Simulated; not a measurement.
# Ligand exchange: GeH2(CH3)F + BH2I → GeH2(CH3)I + BH2F

Species: GeH2(CH3)F, singlet; BH2I `BI`, singlet; GeH2(CH3)I, singlet; BH2F `BF`, singlet. The partners trade F for I: Ge–F and B–I bonds give way to Ge–I and B–F.

Shapes, held fixed at every level: PBE0-D4/def2-TZVP. Programs: an electronic-structure code. The zero-point and thermal change to 298 K, harmonic and unscaled (PBE0-D4/def2-TZVP), is +3.4 kJ/mol.

| level | kind | ΔH(298 K) (kJ/mol) | less CCSD(T)/def2-TZVPP | core time (sum over the molecules) |
| --- | --- | --- | --- | --- |
| SPW92/def2-TZVPP | LDA | -95.8 | -5.4 | 7 s |
| PBE0-D4/def2-TZVPP | global hybrid | -97.1 | -6.7 | 15 s |
| r2SCAN0-D4/def2-TZVPP | global hybrid | -97.2 | -6.8 | 26 s |
| wB97M-V/def2-TZVPP | range-separated hybrid | -97.2 | -6.8 | 56 s |
| MP2/def2-SVP | perturbation theory | -105.7 | -15.3 | – |
| CCSD/def2-TZVPP | coupled cluster or CI | -92.1 | -1.7 | – |
| CCSD(T)/def2-TZVPP | coupled cluster or CI | -90.4 | 0.0 | 6.3 min |

The highest level, CCSD(T)/def2-TZVPP, gives ΔH(298 K) = -90.4 kJ/mol; the levels span -105.7 to -90.4. The column of differences is taken from that level and isn't an error. No measured value is set beside it here. For atoms past krypton def2 sets carry core potentials with scalar relativity. Relativity is left out for Ge unless named. Correlated rows may include outer-core shells of Ge, I, which these sets cover unevenly. Core time is wall time times threads, on shared x86 and Arm servers, and rough.

Time and hardware: 28 timed runs behind this (inputs of 4 to 8 atoms) took 0.2 to 66 s of wall time each (median 1.9 s), on 2 to 4 threads of Arm Neoverse V1 or Intel Xeon 6975P-C (where recorded). Of these: PBE0-D4/def2-TZVPP single point (4 runs), 0.3 to 2.1 s each; PBE0-D4/def2-TZVP vibrational analysis (4 runs), 2.1 to 66 s each. This isn't a like-for-like benchmark. Some hosts were shared with other jobs. The program was a development build.
